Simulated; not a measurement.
Reactions of C₃H₄ClN (`CN=C=CCl`).

Isolated molecules relaxed with PBE0-D4/def2-TZVP; ΔE leaves out vibrations. CCSD(T)/CBS is the MP2 limit (def2-TZVPP, def2-QZVPP) plus CCSD(T) − MP2 in def2-TZVPP, frozen cores. This one scheme is used for every species, atoms too. No spin–orbit coupling; open shells (•) take unrestricted orbitals. Spin–orbit coupling would lower the free atoms: a little for C, Cl. Each species was taken in one conformer, which may not be the lowest.

| reaction | CCSD(T)/CBS(def2) (eV) |
| --- | --- |
| `CN=C=CCl` → `ClC1=NCC1` | -0.50 |
| `CN=C=CCl` + `BC` → `BCC=C=NC` + HCl | ? |
| `CN=C=CCl` + H₂ → `C=C=NC` + HCl | -1.07 |
| `CN=C=CCl` → 3 C• + Cl• + 4 H• + N• | 36.78 |
| `CN=C=CCl` → `N=C1CC1Cl` | 0.20 |

Task: Fill in the missing values. (Estimate.)

Result: Computed: `CN=C=CCl` + `BC` → `BCC=C=NC` + HCl: -0.39 eV.

Largest T1 diagnostic: 0.014, for `C=C=NC`.

Wall times of runs on species here: PBE0-D4/def2-TZVP vibrational analysis (7 runs), 0.15 s to 2.5 min each. They ran on 2 threads of AMD EPYC 7B13 or Arm Neoverse V2 (where recorded). Some shared hosts; development build.
